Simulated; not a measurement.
**mixed sandwiches, spin qubits among them: computed trends**

8 gas-phase species were relaxed and their properties computed with B3LYP-D3(BJ)/def2-TZVP // r2SCAN-D4/def2-SVP. The level after // gave the geometry. B3LYP has the VWN-RPA correlation part, as in Gaussian.

Orbital energies are measured against the vacuum level. The ionisation energy is E(N − 1) − E(N) at the parent's geometry. In the def2 sets, heavy atoms carry core potentials.

A: CpV(C7H7) (trovacene) (25 atoms, charge 0, multiplicity 2)
B: CpTi(C7H7) (troticene) (25 atoms, charge 0, multiplicity 1)
C: CpCr(C7H7) (25 atoms, charge 0, multiplicity 1)
D: CpCo(C4H4) (19 atoms, charge 0, multiplicity 1)
E: CpSc(cot) (27 atoms, charge 0, multiplicity 1)
F: CpY(cot) (27 atoms, charge 0, multiplicity 1)
G: [CpFe(C6H6)]+ (23 atoms, charge 1, multiplicity 1)
H: CpFe(C6H6) (23 atoms, charge 0, multiplicity 2)

| species | HOMO (eV) | LUMO (eV) | HOMO–LUMO gap (eV) | vertical ionisation energy (Delta-SCF) (eV) | mean distance from the central atom to its bonded neighbours (Å) |
|---|---|---|---|---|---|
| A | – | – | – | – | 2.208 |
| B | -5.10 | -1.71 | 3.39 | 6.75 | 2.249 |
| C | -4.65 | -0.63 | 4.02 | 5.54 | 2.156 |
| D | -6.03 | -0.52 | 5.51 | 7.14 | 2.005 |
| E | -5.61 | -0.91 | 4.70 | 7.27 | 2.402 |
| F | -5.54 | -0.67 | 4.87 | 7.20 | 2.569 |
| G | -11.16 | -5.57 | 5.59 | 12.22 | 2.067 |
| H | – | – | – | – | 2.128 |

Orbital and ionisation energies are given for the six closed-shell species only; their ranges and means leave out the doublets A and H. Among these six, the HOMO runs from -11.16 eV (G) to -4.65 eV (C), a spread of 6.51 eV. The LUMO runs from -5.57 eV (G) to -0.52 eV (D), a spread of 5.05 eV. The HOMO–LUMO gap runs from 3.39 eV (B) to 5.59 eV (G), a spread of 2.20 eV. The vertical ionisation energy (Delta-SCF) runs from 5.54 eV (C) to 12.22 eV (G), a spread of 6.68 eV. The mean distance from the central atom to its bonded neighbours runs from 2.005 Å (D) to 2.569 Å (F), a spread of 0.564 Å. The vertical ionisation energy (Delta-SCF) plus ε(HOMO) averages 1.34 eV, a measure of how far orbital energies of this functional are from removal energies.

PBE-D3(BJ)/def2-TZVP // r2SCAN-D4/def2-SVP minus the first level at the same geometries, species by species (eV):

```json
[
 {"species": "A", "HOMO–LUMO gap": "–", "vertical ionisation energy (Delta-SCF)": "–"},
 {"species": "B", "HOMO–LUMO gap": "-1.71", "vertical ionisation energy (Delta-SCF)": "0.04"},
 {"species": "C", "HOMO–LUMO gap": "-2.28", "vertical ionisation energy (Delta-SCF)": "-0.07"},
 {"species": "D", "HOMO–LUMO gap": "-2.38", "vertical ionisation energy (Delta-SCF)": "0.35"},
 {"species": "E", "HOMO–LUMO gap": "-1.49", "vertical ionisation energy (Delta-SCF)": "0.01"},
 {"species": "F", "HOMO–LUMO gap": "-1.31", "vertical ionisation energy (Delta-SCF)": "0.01"},
 {"species": "G", "HOMO–LUMO gap": "-2.60", "vertical ionisation energy (Delta-SCF)": "0.19"},
 {"species": "H", "HOMO–LUMO gap": "–", "vertical ionisation energy (Delta-SCF)": "–"}
]
```

The mean shift of the HOMO–LUMO gap is -1.96 eV. The mean shift of the vertical ionisation energy (Delta-SCF) is 0.09 eV. Orbital gaps move far more with the share of exact exchange than differences of total energies do.

Limits: lone species in the gas phase, one start for each with no search for lower structures at the DFT level, an assumed multiplicity for some, no frequency check at the DFT level, no zero-point, thermal or spin–orbit terms unless named.

Codes: unnamed code.
